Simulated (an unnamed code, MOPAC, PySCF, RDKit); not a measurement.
Noncovalent pair: HF (SMILES F) (first 2 atoms) with CHF3 (SMILES FC(F)F); geometry from B3LYP-D3(BJ)/def2-TZVP, rigid monomers moved along the line of their centres of mass till H2···F3 is 3.65 Å.
(charge 0, multiplicity 1):
| atom | x (Å) | y (Å) | z (Å) |
|---|---|---|---|
| F | 0.2502 | 0.2326 | -0.1442 |
| H | -0.0247 | 0.9142 | 0.4229 |
| F | -0.2439 | 1.0835 | 4.0626 |
| C | 0.1404 | -0.0916 | 4.6273 |
| F | -0.8995 | -0.5748 | 5.3106 |
| F | 1.1342 | 0.1711 | 5.4788 |
| H | 0.4586 | -0.7848 | 3.8501 |

```tsv
level	interaction energy (kcal/mol)	minus MP2/CBS(aug-cc-pVDZ, aug-cc-pVTZ) + ΔCCSD(T)/aug-cc-pVDZ	cost
UFF	-0.15	0.46	-
AM1	-0.27	0.33	-
PM6	-0.19	0.42	-
PM7	-0.45	0.15	-
HF/6-31G* (no counterpoise)	-0.56	0.04	-
PBE-D4/def2-TZVPPD	-0.64	-0.03	×1
B3LYP/3-21G (no counterpoise)	-0.41	0.19	-
B3LYP/6-31G*	-0.39	0.21	-
B3LYP/6-311+G** (no counterpoise)	-0.57	0.03	-
B3LYP-D3(BJ)/def2-TZVPPD	-0.58	0.02	×1
PBE0/def2-TZVPPD	-0.53	0.07	×1
PBE0-D4/def2-TZVPPD	-0.63	-0.03	×1
wB97X-V/def2-TZVPPD	-0.60	0.00	×3
wB97M-V/def2-TZVPPD	-0.61	0.00	×3
MP2/6-31G*	-0.48	0.12	-
MP2/6-31G* (no counterpoise)	-0.55	0.05	-
MP2/aug-cc-pVDZ	-0.57	0.03	-
SCS-MP2/aug-cc-pVDZ	-0.55	0.05	-
CCSD(T)/aug-cc-pVDZ	-0.57	0.03	×10
MP2/CBS(aug-cc-pVDZ, aug-cc-pVTZ) + ΔCCSD(T)/aug-cc-pVDZ	-0.60	0.00	×10
```

 The comparison column counts from a level with limits of its own.

The rows run from -0.64 (PBE-D4/def2-TZVPPD) to -0.15 kcal/mol (UFF). The dispersion term adds -0.10 in PBE0-D4. The 3 functionals in def2-TZVPPD without D3 or D4 span 0.07, from wB97M-V to PBE0.

Interaction energies are E(AB) − E(A) − E(B) at the monomers' geometry in the complex; basis-set methods are counterpoise corrected. Rows marked so take none. RDKit's UFF carries no charges.

Correlated levels freeze the cores. CBS: X⁻³ extrapolation of the correlation energy, Hartree–Fock from the larger set. Rows in 3-21G, 6-311+G**, 6-31G* carry no dispersion term and start afresh at each structure (6-31G* with six Cartesian d functions). MP2/6-31G* freezes PySCF's default core. The state that AM1, PM6, PM7 reach isn't checked; PM7 holds dispersion and hydrogen-bond terms.

Codes used: the unnamed code with Gaussian orbitals; MOPAC for AM1, PM6, PM7 (differences of heats of formation); PySCF for 3-21G rows, 6-311+G** rows, 6-31G* rows, the dispersion terms; RDKit for the force fields.

Costs are rough ratios of core time to PBE/def2-TZVPPD (about 7 s over the structures, on one shared machine); a dash marks a level with no comparable run of its own.
